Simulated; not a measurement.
Problem. Neutral bohrium: order these configurations by energy. Method: non-relativistic Kohn-Sham, PBE, spin-polarised, spherical densities, point nucleus; computed with a radial shooting solver on a logarithmic mesh with Libxc functionals. Open shells are filled with parallel spins first. [Rn] 5f14 6d4 7s2 7p1; [Rn] 5f14 6d5 7s1 7p1; [Rn] 5f14 6d5 7s2; [Rn] 5f14 6d6 7p1; [Rn] 5f14 6d6 7s1; [Rn] 5f14 6d7.

Solution. From the lowest, in eV above it: [Rn] 5f14 6d6 7s1 0.000; [Rn] 5f14 6d7 0.389; [Rn] 5f14 6d5 7s2 1.548; [Rn] 5f14 6d6 7p1 2.876; [Rn] 5f14 6d5 7s1 7p1 3.130; [Rn] 5f14 6d4 7s2 7p1 9.183.

Timing: 6 timed runs behind this needed 0.62 to 7 s of wall time each (median 0.64 s), on one thread (processor not recorded).
